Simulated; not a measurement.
Values are calculated unless marked as measured or tabulated.
Species: the hassium ion Hs+. Configuration: [Rn] 5f14 6d3 7s2 7p2 (not the ground configuration).

Level of theory: scalar-relativistic Kohn-Sham, exchange-only B88, spin-polarised, spherical densities, point nucleus; open shells are filled with parallel spins first (spin-orbit coupling, left out, can overturn this in heavy ions) (a radial shooting solver on a logarithmic mesh with Libxc functionals).

Energy parts (hartree):
part                    energy
total              -42619.7945
kinetic             55477.3119
electron-nucleus  -112734.4214
Hartree             15270.0185
exchange             -632.7035

Orbitals (lengths in bohr, moments of r in powers of bohr; <r^-3> diverges for s and p1/2):
[
 {"orbital": "1s up", "occ.": "1", "eigenvalue (hartree)": "-6438.169", "<r^-3>": "-", "<r>": "0.01044"},
 {"orbital": "1s down", "occ.": "1", "eigenvalue (hartree)": "-6438.168", "<r^-3>": "-", "<r>": "0.01044"},
 {"orbital": "2s up", "occ.": "1", "eigenvalue (hartree)": "-1288.054", "<r^-3>": "-", "<r>": "0.04386"},
 {"orbital": "2s down", "occ.": "1", "eigenvalue (hartree)": "-1288.050", "<r^-3>": "-", "<r>": "0.04386"},
 {"orbital": "2p up", "occ.": "3", "eigenvalue (hartree)": "-986.4280", "<r^-3>": "97710", "<r>": "0.04359"},
 {"orbital": "2p down", "occ.": "3", "eigenvalue (hartree)": "-986.4245", "<r^-3>": "97710", "<r>": "0.04359"},
 {"orbital": "3s up", "occ.": "1", "eigenvalue (hartree)": "-341.7330", "<r^-3>": "-", "<r>": "0.1142"},
 {"orbital": "3s down", "occ.": "1", "eigenvalue (hartree)": "-341.7316", "<r^-3>": "-", "<r>": "0.1142"},
 {"orbital": "3p up", "occ.": "3", "eigenvalue (hartree)": "-260.9610", "<r^-3>": "25320", "<r>": "0.1232"},
 {"orbital": "3p down", "occ.": "3", "eigenvalue (hartree)": "-260.9596", "<r^-3>": "25320", "<r>": "0.1232"},
 {"orbital": "3d up", "occ.": "5", "eigenvalue (hartree)": "-209.2820", "<r^-3>": "2337", "<r>": "0.1133"},
 {"orbital": "3d down", "occ.": "5", "eigenvalue (hartree)": "-209.2795", "<r^-3>": "2337", "<r>": "0.1133"},
 {"orbital": "4s up", "occ.": "1", "eigenvalue (hartree)": "-95.79755", "<r^-3>": "-", "<r>": "0.2441"},
 {"orbital": "4s down", "occ.": "1", "eigenvalue (hartree)": "-95.79425", "<r^-3>": "-", "<r>": "0.2441"},
 {"orbital": "4p up", "occ.": "3", "eigenvalue (hartree)": "-69.68647", "<r^-3>": "7224", "<r>": "0.2720"},
 {"orbital": "4p down", "occ.": "3", "eigenvalue (hartree)": "-69.68346", "<r^-3>": "7224", "<r>": "0.2720"},
 {"orbital": "4d up", "occ.": "5", "eigenvalue (hartree)": "-50.00256", "<r^-3>": "625.4", "<r>": "0.2808"},
 {"orbital": "4d down", "occ.": "5", "eigenvalue (hartree)": "-49.99901", "<r^-3>": "625.4", "<r>": "0.2808"},
 {"orbital": "4f up", "occ.": "7", "eigenvalue (hartree)": "-31.16320", "<r^-3>": "146.3", "<r>": "0.2679"},
 {"orbital": "4f down", "occ.": "7", "eigenvalue (hartree)": "-31.15987", "<r^-3>": "146.4", "<r>": "0.2679"},
 {"orbital": "5s up", "occ.": "1", "eigenvalue (hartree)": "-24.21492", "<r^-3>": "-", "<r>": "0.4859"},
 {"orbital": "5s down", "occ.": "1", "eigenvalue (hartree)": "-24.20702", "<r^-3>": "-", "<r>": "0.4859"},
 {"orbital": "5p up", "occ.": "3", "eigenvalue (hartree)": "-15.64691", "<r^-3>": "1998", "<r>": "0.5601"},
 {"orbital": "5p down", "occ.": "3", "eigenvalue (hartree)": "-15.63996", "<r^-3>": "1998", "<r>": "0.5601"},
 {"orbital": "5d up", "occ.": "5", "eigenvalue (hartree)": "-8.62222", "<r^-3>": "150.0", "<r>": "0.6371"},
 {"orbital": "5d down", "occ.": "5", "eigenvalue (hartree)": "-8.61481", "<r^-3>": "150.0", "<r>": "0.6368"},
 {"orbital": "5f up", "occ.": "7", "eigenvalue (hartree)": "-2.18666", "<r^-3>": "23.33", "<r>": "0.8016"},
 {"orbital": "5f down", "occ.": "7", "eigenvalue (hartree)": "-2.16846", "<r^-3>": "23.54", "<r>": "0.7967"},
 {"orbital": "6s up", "occ.": "1", "eigenvalue (hartree)": "-4.50274", "<r^-3>": "-", "<r>": "1.021"},
 {"orbital": "6s down", "occ.": "1", "eigenvalue (hartree)": "-4.46519", "<r^-3>": "-", "<r>": "1.016"},
 {"orbital": "6p up", "occ.": "3", "eigenvalue (hartree)": "-2.34503", "<r^-3>": "360.1", "<r>": "1.282"},
 {"orbital": "6p down", "occ.": "3", "eigenvalue (hartree)": "-2.27534", "<r^-3>": "369.9", "<r>": "1.271"},
 {"orbital": "6d up", "occ.": "3", "eigenvalue (hartree)": "-0.72623", "<r^-3>": "15.31", "<r>": "1.844"},
 {"orbital": "6d down", "occ.": "0", "eigenvalue (hartree)": "-0.62263", "<r^-3>": "15.94", "<r>": "1.830"},
 {"orbital": "7s up", "occ.": "1", "eigenvalue (hartree)": "-0.73192", "<r^-3>": "-", "<r>": "2.453"},
 {"orbital": "7s down", "occ.": "1", "eigenvalue (hartree)": "-0.62093", "<r^-3>": "-", "<r>": "2.473"},
 {"orbital": "7p up", "occ.": "2", "eigenvalue (hartree)": "-0.35516", "<r^-3>": "42.37", "<r>": "3.417"},
 {"orbital": "7p down", "occ.": "0", "eigenvalue (hartree)": "-0.26261", "<r^-3>": "36.28", "<r>": "3.628"}
]

The highest occupied level is 7p up at -9.664 eV. The configuration is held as typed, so some empty levels lie below it. Spin moment in Bohr magnetons: 5.

Cost: the run behind this took 0.44 s of wall time on one thread (processor not recorded).
